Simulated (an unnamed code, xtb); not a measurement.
## A geometry optimisation of CHAlClSi with r2SCAN-D4/def2-SVP

The starting geometry of this gas-phase doublet was built from a drawn formula by distance geometry and a force field; its bonds are those of `[Cl][Al]1[C]=[SiH]1`.

```xyz
5

C     1.5598    0.4204    0.3401
Al    1.0993   -0.0854    2.2788
Cl   -0.3533   -0.6201    3.8557
Si    2.9317    0.3090    1.4503
H     4.3759    0.4127    1.6905
```

Question: Predict what it relaxes into with r2SCAN-D4/def2-SVP.

Answer: It keeps its bonds, and is `[Cl][Al]1[C]=[SiH]1`. Distances that change by over a tenth: Al2–Si4 (2.05 → 2.35 Å).

The energy falls by 0.99 eV over 7 steps:

```json
{"step": "1", "E − E(last) (eV)": "0.989"}
{"step": "2", "E − E(last) (eV)": "0.204"}
{"step": "3", "E − E(last) (eV)": "0.055"}
{"step": "4", "E − E(last) (eV)": "0.011"}
{"step": "5", "E − E(last) (eV)": "0.000"}
{"step": "6", "E − E(last) (eV)": "0.000"}
{"step": "7", "E − E(last) (eV)": "0.000"}
```

Final geometry (Å):

```xyz
5

C     1.6406    0.3509    0.6743
Al    0.8948   -0.1191    2.3180
Cl   -0.5731   -0.6112    3.7193
Si    3.1049    0.2836    1.6411
H     4.5462    0.5322    1.2627
```

From the same start GFN2-xTB ends elsewhere, differing in Al2–Si4 (3.18 against 2.35 Å here).

The end wasn't checked by frequencies. Open shells are spin-unrestricted. Run with the unnamed code, 2.2 min on 1 thread of Arm Neoverse N1, with other jobs on the host.
